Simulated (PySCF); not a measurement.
Ga(Cl)2(OH)(NH3) (Cl2GaH4NO), SMILES N.[OH][Ga]([Cl])[Cl] (of its parts, which are bonded in the computed structure), neutral, multiplicity 1.

Geometry: B3LYP-D3(BJ)/def2-SVP. The structure was generated by enumeration; whether it is a known compound was not checked. The values are those of a single conformer.

Level of theory: PBE/def2-TZVP run with PySCF.

Isolated molecule, no solvent.

Computed frontier levels, gap, dipole moment and polarisability:
| Quantity | Value |
|---|---|
| highest occupied level | -6.69 eV |
| lowest empty level | -1.42 eV |
| orbital gap | 5.26 eV |
| dipole moment | 4.88 D |
| quadrupole, principal values (traceless, Buckingham form, about the centre of nuclear charge) | -12.85, -7.65, 20.50 D·Å |
| mean static polarisability | 66.0 bohr³ (9.77 Å³) |
| polarisability, principal values | 58.9, 65.1, 73.8 bohr³ |
